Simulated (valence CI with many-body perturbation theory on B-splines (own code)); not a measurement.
Pa19+: calculated level list

Computed by relativistic CI+MBPT: four valence electrons over a frozen Dirac-Fock core [Xe] 4f14, radial functions for each j: 7 s, 7 p, 8 d, 6 f, 4 g, 1 h, with the one-electron correlation potential Σ1 (screened to all orders), the two-electron term Σ2, the three-electron term Σ3, Breit, model QED; selected single and double excitations, second order for the rest, scaled by the run's own slope (own B-spline code, finite nucleus).

No measured spectrum was set against this ion. As an estimate, terms of the open shell hold to 2 to 4 % of their energy, and close levels can change places. Only levels of the ground parity were solved; by the run's estimate the other parity begins above the list, which can be wrong where configurations are misplaced.

Levels 1 to 31 of 31, with energies above the lowest level, (5d3/2^4) J=0. "Leading %" is the weight of the configuration and term that name the level; weights of strongly mixed levels are sums over their largest components and can fall short, so below about 35 % the name and the second component can differ from the true leading terms, or belong to a minority configuration. In the jj column 3d3/2^4 stands for four electrons in 3d with j = 3/2. Lifetimes count E1, E2, E3, M1 and M2 decay at the calculated energies, and are blank where another channel may lead or the interval is too uncertain; long ones can be off by a factor of two.

```
No.  Configuration  Term  J  E (cm⁻¹)  Leading %  Second component               Leading jj  Lifetime
  1            5d4    3P  0       0.0         57       31 % 5d4 5D           5d3/2^4 (97 %)          
  2            5d4    5D  1     59150         63       37 % 5d4 3P     5d3/2^3 5d5/2 (97 %)    180 μs
  3            5d4    5D  2     81275         48       15 % 5d4 3D     5d3/2^3 5d5/2 (86 %)   4.07 ms
  4            5d4    3F  4     81350         29       23 % 5d4 3H     5d3/2^3 5d5/2 (97 %)          
  5            5d4    3F  3     87835         28       27 % 5d4 5D     5d3/2^3 5d5/2 (89 %)    136 ms
  6            5d4    5D  0    134640         63       21 % 5d4 1S   5d3/2^2 5d5/2^2 (96 %)   57.4 μs
  7            5d4    5D  2    137720         41       21 % 5d4 3F   5d3/2^2 5d5/2^2 (88 %)   90.6 μs
  8            5d4    3H  4    139970         40       39 % 5d4 5D   5d3/2^2 5d5/2^2 (96 %)    173 μs
  9            5d4    5D  3    142070         47       37 % 5d4 3G   5d3/2^2 5d5/2^2 (88 %)    167 μs
 10            5d4    3H  5    150760         68       32 % 5d4 3G  5d3/2^2 5d5/2^2 (100 %)    312 μs
 11            5d4    3P  1    155580         45       37 % 5d4 3D   5d3/2^2 5d5/2^2 (93 %)    138 μs
 12            5d4    3H  6    157090         50       50 % 5d4 1I   5d3/2^2 5d5/2^2 (99 %)    273 ms
 13            5d4    3F  3    163400         44       27 % 5d4 3D   5d3/2^2 5d5/2^2 (95 %)          
 14            5d4    3G  4    164290         57       37 % 5d4 1G   5d3/2^2 5d5/2^2 (97 %)    691 μs
 15            5d4    3D  2    165720         33       32 % 5d4 3F   5d3/2^2 5d5/2^2 (96 %)    501 μs
 16            5d4    3F  2    186610         47       30 % 5d4 3P   5d3/2^2 5d5/2^2 (94 %)   94.4 μs
 17            5d4    3F  4    192470         64       20 % 5d4 1G   5d3/2^2 5d5/2^2 (87 %)    278 μs
 18            5d4    3P  2    211360         38       34 % 5d4 1D   5d3/2^2 5d5/2^2 (88 %)    900 μs
 19            5d4    5D  4    218200         28       27 % 5d4 1G     5d3/2 5d5/2^3 (86 %)   68.9 μs
 20            5d4    3F  3    218620         45       24 % 5d4 5D     5d3/2 5d5/2^3 (95 %)   58.6 μs
 21            5d4    3D  1    226780         56       26 % 5d4 3P     5d3/2 5d5/2^3 (95 %)   45.0 μs
 22            5d4    3G  5    228880         68       32 % 5d4 3H     5d3/2 5d5/2^3 (99 %)    122 μs
 23            5d4    3P  0    230680         63       36 % 5d4 1S   5d3/2^2 5d5/2^2 (57 %)    136 μs
 24            5d4    1I  6    231390         50       50 % 5d4 3H     5d3/2 5d5/2^3 (99 %)    138 μs
 25            5d4    3F  2    241800         49       38 % 5d4 3P     5d3/2 5d5/2^3 (90 %)   67.7 μs
 26            5d4    3D  3    245380         35       35 % 5d4 1F     5d3/2 5d5/2^3 (97 %)   93.7 μs
 27            5d4    1S  0    261780         76       19 % 5d4 3P     5d3/2 5d5/2^3 (51 %)    139 μs
 28            5d4    3P  1    267380         91        7 % 5d4 3D     5d3/2 5d5/2^3 (97 %)   74.4 μs
 29            5d4    3F  3    267790         66       31 % 5d4 1F     5d3/2 5d5/2^3 (99 %)    114 μs
 30            5d4    1G  4    271280         70       21 % 5d4 3F     5d3/2 5d5/2^3 (95 %)   83.2 μs
 31            5d4    1D  2    276130         64       26 % 5d4 3P     5d3/2 5d5/2^3 (80 %)   98.4 μs
```

The ionisation energy to 5d3 4F_3/2 of the next ion comes out as 461.48 eV (NIST: 460 ± 4 eV (theoretical)). All 31 levels together are meant to be complete up to 287160 cm⁻¹.

Timing: the run behind this took 2 min (wall time) on one thread of Arm Neoverse N1. The host was shared, so the time is rough.
